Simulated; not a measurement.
All-electron atom: Lr in [Rn] 5f14 7s2 7p1. Calculated with a radial shooting solver on a logarithmic mesh with Libxc functionals: scalar-relativistic Kohn-Sham, LDA (Slater exchange, VWN5 correlation), spin-unpolarised, spherical densities, finite nucleus; Fermi nuclear charge, rms radius 5.95 fm (estimated from 0.836 A^(1/3) + 0.57 fm); hard spherical wall at 1.5 bohr.

Radial electron density D(r) = 4 pi r^2 rho(r):

```
   r/bohr * D(r) (the largest magnitude, 210, reaches the edge; | marks zero)
0.0004873 |    *
0.0005539 |    *
0.0006295 |     *
0.0007155 |      *
0.0008132 |       *
0.0009242 |         *
  0.00105 |          *
 0.001194 |            *
 0.001346 |              *
  0.00153 |                *
 0.001739 |                  *
 0.001976 |                     *
 0.002246 |                       *
 0.002553 |                          *
 0.002901 |                             *
 0.003298 |                               *
 0.003748 |                                  *
  0.00426 |                                    *
 0.004841 |                                      *
 0.005503 |                                       *
 0.006254 |                                        *
 0.007108 |                                        *
 0.008079 |                                       *
 0.009182 |                                      *
  0.01035 |                                     *
  0.01177 |                                   *
  0.01337 |                                  *
   0.0152 |                                  *
  0.01727 |                                    *
  0.01963 |                                      *
  0.02231 |                                          *
  0.02536 |                                               *
  0.02882 |                                                   *
  0.03276 |                                                      *
  0.03723 |                                                      *
  0.04232 |                                                    *
   0.0481 |                                                *
  0.05466 |                                            *
  0.06213 |                                           *
  0.07061 |                                            *
  0.07962 |                                               *
  0.09049 |                                                    *
   0.1028 |                                                     *
   0.1169 |                                                   *
   0.1328 |                                            *
    0.151 |                                      *
   0.1716 |                                   *
    0.195 |                                    *
   0.2217 |                                       *
   0.2519 |                                        *
   0.2864 |                                    *
   0.3255 |                            *
   0.3699 |                     *
   0.4204 |                 *
   0.4778 |               *
   0.5431 |               *
   0.6123 |               *
   0.6959 |              *
   0.7909 |             *
   0.8989 |            *
    1.022 |          *
    1.161 |       *
     1.32 |   *
```

D(r) has 4 maxima, at r = 0.00667, 0.0355, 0.102, 0.242 bohr, and minima at 0.0143, 0.0631, 0.174 bohr, inside which lie 1.80, 10.67, 30.14 electrons.

Cost: the calculation behind this took 0.21 s on one thread (processor not recorded).
